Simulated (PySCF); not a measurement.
A species of formula C6H12O2Si has this rotational fingerprint, computed with PBE0/pcSseg-1 in PySCF (dipole) on a GFN2-xTB geometry, gas phase:

* Rotational constants: A = 2608, B = 894.8, C = 704.5 MHz
* Dipole components: |μa| = 2.11 D, |μb| = 0.35 D, |μc| = 0.02 D
* Inertial defect: -41.19 u·Å²
* κ: -0.80

Question: Which structure is it? (One computed conformer of each.)
A. `[CH3:1][C@H:2]1[CH2:3][Si@@:4]([CH3:5])([C:6](=[O:7])[OH:8])[CH2:9]1` with C3–Si4–C6–O7 -136°, Si4–C6–O8–H -179°
B. `[CH3:1][C:2](=[O:3])[C@@H:4]1[CH2:5][C@H:6]1[O:7][CH2:8][SiH3:9]` with C1–C2–C4–C5 -153°, C5–C6–O7–C8 160°, C6–O7–C8–Si9 -177°
C. `[CH2:1]=[C:2]1[CH2:3][O:4][C@@H:5]([CH2:6][OH:7])[CH2:8][SiH2:9]1` with O4–C5–C6–O7 -59°, C5–C6–O7–H 50°, C1–C2–C3–O4 129°, C2–C3–O4–C5 70°, C3–O4–C5–C6 163°, O4–C5–C8–Si9 56°
D. `[CH:1]#[C:2][CH2:3][SiH2:4][O:5][C@@H:6]([CH3:7])[CH2:8][OH:9]` with C2–C3–Si4–O5 177°, C3–Si4–O5–C6 178°, Si4–O5–C6–C7 136°, O5–C6–C8–O9 -55°, C6–C8–O9–H 44°

Answer: C. It is C=C1CO[C@@H](CO)C[SiH2]1, an asymmetric top, point group C1. The candidates at the same level (rigid rotor, commonest isotopes):

| SMILES | A (MHz) | B (MHz) | C (MHz) | μa (D) | μb (D) | μc (D) | Δ (u·Å²) | point group | rotor |
| --- | --- | --- | --- | --- | --- | --- | --- | --- | --- |
| C[C@H]1C[Si@@](C)(C(=O)O)C1 | 1887 | 1085 | 798.3 | 1.40 | 0.06 | 0.00 | -100.63 | near Cs | asymmetric top |
| CC(=O)[C@@H]1C[C@H]1OC[SiH3] | 2920 | 572.6 | 525.9 | 1.22 | 1.68 | 1.39 | -94.71 | C1 | near-prolate asymmetric top |
| C#CC[SiH2]O[C@@H](C)CO | 3330 | 556.5 | 528.1 | 0.04 | 1.34 | 0.76 | -102.89 | C1 | near-prolate asymmetric top |
| C=C1CO[C@@H](CO)C[SiH2]1 | 2608 | 894.8 | 704.5 | 2.11 | 0.35 | 0.02 | -41.19 | C1 | asymmetric top |

`C[C@H]1C[Si@@](C)(C(=O)O)C1` has A 28 % too low; `C#CC[SiH2]O[C@@H](C)CO` has B 38 % too low; `CC(=O)[C@@H]1C[C@H]1OC[SiH3]` has B 36 % too low. No structure here is proved a minimum.

Time and hardware: 4 timed runs behind this (PBE0/pcSseg-1 NMR shielding; inputs of 21 atoms) took 54 to 86 s of wall time each, on one thread of Arm Neoverse N1 or Arm Neoverse V1. The hosts were shared, so the times are rough.
